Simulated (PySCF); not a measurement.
From one molecule to another.

First species: C4H13N3Si2.
SMILES with atom numbers: `[CH3:1][CH:2]([CH3:3])[NH:4][SiH2:5][NH:6][SiH2:7][C:8]#[N:9]` (hydrogens: H10, H11, H12 on C1; H13 on C2; H14, H15, H16 on C3; H17 on N4; H18, H19 on Si5; H20 on N6; H21, H22 on Si7)

Second species: C6H10SSi2.
SMILES: `CC(=S)C1=C[SiH2]C=C[SiH2]1`

Levels: PBE0/pcSseg-1 for dipole moment, HOMO energy, LUMO energy and HOMO–LUMO gap; GFN2-xTB for rotational constant A and rotational constant C. Geometries: GFN2-xTB. Each species is one conformer at its optimised geometry, gas phase, non-relativistic unless stated. Electronic properties by PySCF.

The conformers computed, where there is a choice (atom-mapped SMILES and torsion angles):
- `[CH3:1][CH:2]([CH3:3])[NH:4][SiH2:5][NH:6][SiH2:7][C:8]#[N:9]`: C1–C2–N4–Si5 -149°, C2–N4–Si5–N6 55°, N4–Si5–N6–Si7 -172°, Si5–N6–Si7–C8 -69°
- `[CH3:1][C:2](=[S:3])[C:4]1=[CH:5][SiH2:6][CH:7]=[CH:8][SiH2:9]1`: C1–C2–C4–C5 12°

Values for the first species:

```
Dipole moment         : 4.93 D
HOMO energy           : -7.11 eV
LUMO energy           : -0.59 eV
HOMO–LUMO gap         : 6.52 eV
Rotational constant A : 2.777 GHz
Rotational constant C : 0.425 GHz
```

Estimate the same properties for the second species, and the change in each.

```json
{"property": "dipole moment", "first": "4.93 D", "second": "2.54 D", "second less first": "-2.39 D"}
{"property": "HOMO energy", "first": "-7.11 eV", "second": "-6.60 eV", "second less first": "+0.51 eV"}
{"property": "LUMO energy", "first": "-0.59 eV", "second": "-2.88 eV", "second less first": "-2.29 eV"}
{"property": "HOMO–LUMO gap", "first": "6.52 eV", "second": "3.72 eV", "second less first": "-2.80 eV"}
{"property": "rotational constant A", "first": "2.777 GHz", "second": "1.792 GHz", "second less first": "-0.985 GHz"}
{"property": "rotational constant C", "first": "0.425 GHz", "second": "0.509 GHz", "second less first": "+0.084 GHz"}
```

On the first: A dipole of 4.93 D is allowed in C1, and pure rotational transitions are dipole-allowed. In atomic units the dipole is 1.94 e·bohr (1 au = 2.5417 D).

On the second: In atomic units the dipole is 1.00 e·bohr (1 au = 2.5417 D). A dipole of 2.54 D is allowed in C1, and pure rotational transitions are dipole-allowed.

Run times: of two timed runs behind this (PBE0/pcSseg-1 NMR shielding; inputs of 19 to 22 atoms), the shorter took 56 s of wall time and the longer 1.9 min, on one thread of Arm Neoverse N1 or Arm Neoverse V2. The hosts were shared with other jobs.
